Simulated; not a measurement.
Trial structure: Ge2Te2, start arrangement: centred triangle, atoms in the order Ge-Te-Ge-Te.

```xyz
4

Ge     0.0000     0.0000     0.0000
Te     2.4802     0.0000     0.0000
Ge    -1.2401     2.1479     0.0000
Te    -1.2401    -2.1479     0.0000
```
Charge 0, spin multiplicity 1.

Question: Where does a relaxation with PBE0-D3(BJ)/def2-TZVP with def2 ECPs, restricted take it?

Answer: After 16 energy evaluations the energy has fallen by 52.2 kcal/mol and the atoms rearrange to a network that is planar, 4 bonds (1 Ge with 2 neighbours, 1 Ge with 3 neighbours, 1 Te with 1 neighbour, 1 Te with 2 neighbours). Against the start: Newly counted as bonds: Ge3–Te4 (4.30 → 2.57 Å). The end point (Cs): minimum.

Final geometry:
```xyz
4

Ge     0.4937     0.3545     0.0000
Te     2.8052    -0.1267     0.0000
Ge    -1.8201     1.1574     0.0000
Te    -1.4787    -1.3852     0.0000
```

Another start of this set ends 20.3 kcal/mol lower at this level (a puckered four-ring of alternating Ge and Te; C2v). Spin–orbit coupling is left out, which matters for heavy atoms. The multiplicity was held at 1; other spin states were not compared, and one may lie lower. Bonds are judged by distance (1.2 times the sum of covalent radii, 1.32 for bridging hydrogen, 1.5 where pieces are held stiffly; atoms across a flat four-ring of two O, N, S or halogen bridges, and doubly bridged s-block atoms, are not joined).
